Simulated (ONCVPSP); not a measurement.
## nobelium, ONCV: configuration errors across variants

| Item | Value |
| --- | --- |
| Element | No (Z = 102) |
| Generator | ONCVPSP 4.0.1 |
| Type | optimised norm-conserving Vanderbilt (ONCV) |
| Functional | PBE |
| Relativity | scalar-relativistic |
| Frozen core | [Xe] 4f14 5d10 |
| Valence charge | 24 |
| Reference configuration | 5f14 6s2 6p6 (charge +2) |
| Partial waves | 6s: rc 1.20 bohr, ncon 4, nbas 7, qcut 4.5 1/bohr, 2 projectors, debl 2.1 Ha; 6p: rc 1.85 bohr, ncon 4, nbas 8, qcut 8.9 1/bohr, 2 projectors, debl 0.3 Ha; d scattering state at 0.3 Ha: rc 1.45 bohr, ncon 4, nbas 8, qcut 6.2 1/bohr, 2 projectors, debl 1.5 Ha; 5f: rc 0.85 bohr, ncon 4, nbas 7, qcut 14.8 1/bohr, 2 projectors, debl 0.4 Ha |
| Local potential | polynomial inside 0.55 bohr (lpopt 5, dvloc0 2 Ha) |
| Core correction | polynomial model core, fcfact 0.35 |

In the s channel the program set the typed energies aside and used -2.913, 0.250 Ha. In the p channel the program set the typed energies aside and used -1.498, 0.250 Ha. In the d channel the program set the typed energies aside and used 0.050, 1.550 Ha. In the f channel the program set the typed energies aside and used -0.769, 0.250 Ha.

All-electron excitation energies from the reference (eV): (1) 5f14 6s2 6p6 7s2 -19.825; (2) 5f14 6s2 6p6 7s1 -12.940; (3) 5f13 6s2 6p6 28.712; (4) 5f14 6s2 6p5 7s2 11.045.

3 further variants failed, have other tests or another functional or relativity, and are left out.

A true bound ghost makes a file unfit for plane-wave use even where its test errors are small: the radial tests pick states by their node count and pass the ghost by.

Errors AE − PS in meV (a dash: test not solved or not reliable):

```tsv
change	(1)	(2)	(3)	(4)	bound ghosts	GHOST(+) flags above zero
base	+14	+9.3	+25	-73	s, p, d	p
s: qcut 3.2; p: qcut 6.4; d: qcut 4.4; f: qcut 10.6	+14	+9.2	+43	-70	s, p, d, f	p, d
p: nbas 9	+14	+9.3	+24	-73	s, p, d	p
all radii but the core radius scaled by about 1.10 (s 1.32, p 2.02, d 1.58, f 0.94 bohr); local potential polynomial inside 0.60 bohr (lpopt 5, dvloc0 2 Ha)	+14	+9.1	+28	-75	s, p, d	p
local potential polynomial inside 0.55 bohr (lpopt 5, dvloc0 2.5 Ha)	+14	+9.3	+25	-73	s, p, d	p
```

(1) Give the same row for: p: rc 2.32.

## Answers

(1) +14, +9.2, +38, -71; bound ghosts: s, p, d; GHOST(+) flags above zero: p.

Run times: 5 timed runs behind this took 6.2 to 6.4 s of wall time each (median 6.2 s), on one thread (processor not recorded).
